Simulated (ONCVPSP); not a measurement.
## Before and after: ONCV potential for Cm (Z = 96)

curium, optimised norm-conserving Vanderbilt (ONCV), made with ONCVPSP 4.0.1 (PBE, fully relativistic). Core [Xe] 4f14 5d10, reference 5f7 6s2 6p6 6d1 (charge +2). Waves: 6s: rc 2.10 bohr, ncon 4, nbas 7, qcut 6.2 1/bohr, 2 projectors, debl 1.5 Ha; 6p: rc 1.65 bohr, ncon 5, nbas 10, qcut 5.5 1/bohr, 2 projectors, debl 3.2 Ha; 6d: rc 3.50 bohr, ncon 5, nbas 10, qcut 4.7 1/bohr, 2 projectors, debl 3.8 Ha; 5f: rc 1.55 bohr, ncon 4, nbas 9, qcut 13 1/bohr, 2 projectors, debl 1.6 Ha. Local part: polynomial inside 1.45 bohr (lpopt 1, dvloc0 -1 Ha). Core correction: Teter function, fcfact 3, rcfact 1.65.

Open shells are filled in proportion to 2j + 1.

In the s channel the program set the typed energies aside and used -2.558, 0.050 Ha.

All-electron outer shells of the reference configuration (PBE, scalar-relativistic, ld1.x):

```tsv
shell	level (eV)	outermost node (bohr)	outermost maximum (bohr)
6s	-69.97	0.72	1.23
6p	-39.80	0.82	1.49
5f	-20.66	0.40	0.91
6d	-14.52	0.98	2.11
```

Change: core correction Teter function, fcfact 5.3, rcfact 1.65.

Cutoffs: the cutoffs (Ha) at which the residual kinetic energy of the hardest occupied pseudo-wave falls to 1 and 0.1 mHa per electron; they do not see the model core or the augmentation charge, which bear on the density cutoff. Errors are all-electron minus pseudo energies relative to the spin-unpolarised reference configuration.

Q: How do hardness, ghosts and transferability respond?

A: The potential gets neither clearly harder nor softer (57 Ha and 116 Ha → 57 Ha and 116 Ha); of the 4 tests that both files solve, the error grows in 3 and shrinks in 0 by more than 15 % and 0.3 meV (median size 5.3 → 9.2 meV); neither file shows a bound ghost. A model core, the more so a compact one, raises the density cutoff, which this test does not measure.

| quantity | base | changed |
| --- | --- | --- |
| cutoff, loose | 57 Ha | 57 Ha |
| cutoff, tight | 116 Ha | 116 Ha |
| bound ghosts | none | none |
| GHOST(+) flags under 300 eV | s at 56.1 eV | s at 56.1 eV |
| error for 5f7 6s2 6p6 6d1 7s2, meV [ΔE -19.99 eV] | -7.7 | -13 |
| error for 5f7 6s2 6p6 6d1 7s1, meV [ΔE -12.84 eV] | -2.9 | -5.1 |
| error for 5f7 6s2 6p6 6d0, meV [ΔE 18.72 eV] | -22 | -32 |
| error for 5f7 6s2 6p6 6d1 7p2, meV [ΔE -12.82 eV] | +0.3 | -0.5 |
| s: phases at 2.13 bohr within 0.05 rad from the reference energy up to (Ha; the scan ends near 5) | 2.0 | 2.0 |
| p3/2: phases at 1.68 bohr within 0.05 rad from the reference energy up to (Ha; the scan ends near 5) | 4.4 | 4.4 |
| p1/2: phases at 1.68 bohr within 0.05 rad from the reference energy up to (Ha; the scan ends near 5) | 4.2 | 4.2 |
| d5/2: phases at 3.56 bohr within 0.05 rad from the reference energy up to (Ha; the scan ends near 5) | 0.3 | 0.3 |
| d3/2: phases at 3.56 bohr within 0.05 rad from the reference energy up to (Ha; the scan ends near 5) | to the end of the scan | to the end of the scan |
| f7/2: phases at 1.57 bohr within 0.05 rad from the reference energy up to (Ha; the scan ends near 5) | to the end of the scan | to the end of the scan |
| f5/2: phases at 1.57 bohr within 0.05 rad from the reference energy up to (Ha; the scan ends near 5) | to the end of the scan | to the end of the scan |
| rms error of d²Exc/dni dnj with the model core, mHa | 2.73 | 1.75 |

Cost: of two timed runs behind this, the shorter needed 11 s of wall time and the longer 12 s, on one thread (processor not recorded).
